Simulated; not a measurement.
Reactions of FH$_{2}$InS$_{2}$, SMILES `[F][In]([SH])[SH]`.

Computed with an electronic-structure code on PBE0-D4/def2-TZVP structures; ΔE is electronic, products minus reactants. CCSD(T)/CBS adds triple-zeta CCSD(T) − MP2 to the extrapolated MP2 energy (def2 sets, frozen cores). This one scheme is used for every species, atoms too. Functionals use def2-TZVPP. Open shells (•) are unrestricted, without spin–orbit coupling. Spin–orbit coupling would lower the free atoms: a little for F. def2 core potentials past Kr. Bonds to Br, In are less sure, by a few kJ/mol each and by 10 to 20 or more in all where they break to atoms, as the def2 sets lack core-valence functions. Scalar relativity is left out up to krypton. One conformer a species, not always the lowest.

```tsv
reaction	CCSD(T)/CBS(def2) (kJ/mol)
`[F][In]([SH])[SH]` → F• + `[SH][In][SH]`•	480
`[F][In]([SH])[SH]` + H₂ → `[F][InH][SH]` + H₂S	?
`[F][In]([SH])[SH]` + NH₃ → `[NH2][In]([SH])[SH]` + H–F	48
`[F][In]([SH])[SH]` + H₂O → `[OH][In]([F])[SH]` + H₂S	?
`[F][In]([SH])[SH]` + CH₃OH → `C[O][In]([F])[SH]` + H₂S	69
`[F][In]([SH])[SH]` + HBr → `[SH][In]([SH])[Br]` + H–F	?
`[F][In]([SH])[SH]` + `O[SiH3]` → `[F][In]([SH])[O][SiH3]` + H₂S	47
`[F][In]([SH])[SH]` + CH₃OH → `C[O][In]([SH])[SH]` + H–F	30
`[F][In]([SH])[SH]` + H₂ → `[SH][InH][SH]` + H–F	36
`[F][In]([SH])[SH]` + NH₃ → `[NH2][In]([F])[SH]` + H₂S	78
```

Q: Fill in the missing values. (An estimate is asked.)

A: Computed: `[F][In]([SH])[SH]` + H₂ → `[F][InH][SH]` + H₂S: +65.1 kJ/mol; `[F][In]([SH])[SH]` + H₂O → `[OH][In]([F])[SH]` + H₂S: +65.3 kJ/mol; `[F][In]([SH])[SH]` + HBr → `[SH][In]([SH])[Br]` + H–F: -80.9 kJ/mol.

Largest T1 diagnostic: 0.018, for `[SH][In][SH]`•.

Wall times of runs on species here (2 to 10 atoms): PBE0-D4/def2-TZVPP single point (19 runs), 0.05 to 6.5 s each; PBE0-D4/def2-TZVP vibrational analysis (16 runs), 0.15 s to 4.4 min each. They ran on 2 to 4 threads of various AMD EPYC, Arm Neoverse and Intel Xeon processors (where recorded). Some hosts were shared with other jobs. The program was a development build.
